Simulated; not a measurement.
Compare A (`C1CO[SiH2]C1`) with its isomer B (`C[Si]1(C)CO1`).

Calculated with an electronic-structure code (gas phase, PBE0-D4/def2-TZVP geometries, no zero-point term in ΔE). CCSD(T)/CBS is the MP2 limit (def2-TZVPP, def2-QZVPP) plus CCSD(T) − MP2 in def2-TZVPP, frozen cores. Functionals use def2-TZVPP. B3LYP here is the variant with VWN-RPA as its local correlation; programs differ in this.

Question: Which isomer does CCSD(T)/CBS put lower? Give the gap. (Estimate.)

Answer: Computed: A, by 57.2 kJ/mol.

Question: Give E(B) − E(A) in kJ/mol with B2PLYP, CCSD/def2-TZVPP, PBE-D4, ωB97M-V, LDA (SPW92), B3LYP, BLYP-D4. (An estimate is asked.)

Answer: The calculation gave: B2PLYP 51.8, CCSD/def2-TZVPP 63.3, PBE-D4 40.7, ωB97M-V 53.1, LDA (SPW92) 59.1, B3LYP 47.3, BLYP-D4 41.2. None reverses the order clearly.

Question: Does the order hold for the free energy at 298.15 K (harmonic terms from PBE0-D4)? (Estimate.)

Answer: the program gave: Yes: G(B) − G(A) = +48.1 kJ/mol.

Largest T1 diagnostic: 0.012.

Leaving LDA and LC-ωPBE aside and taking each functional with its dispersion term where it has one, the values, not all of them listed here, spread over 26.5 kJ/mol, from PBE-D4 to BHLYP-D4. LDA lies +21.0 kJ/mol from PBE without D4. At CCSD(T), def2-SVP lies +33.0 kJ/mol from the extrapolated value and def2-TZVPP +2.1 kJ/mol.

Wall times of runs on species here (13 atoms): BLYP-D4/def2-TZVPP single point (2 runs), 2.4 to 3.6 s each; BHLYP-D4/def2-TZVPP single point (2 runs), 3.6 to 6 s each; wB97M-V/def2-TZVPP single point (2 runs), 13 to 21 s each; CCSD(T)/def2-TZVPP single point (2 runs), 3.9 to 5.8 min each. They ran on 4 threads of Arm Neoverse N1 or Arm Neoverse V1. The hosts were shared, and the program was a development build.
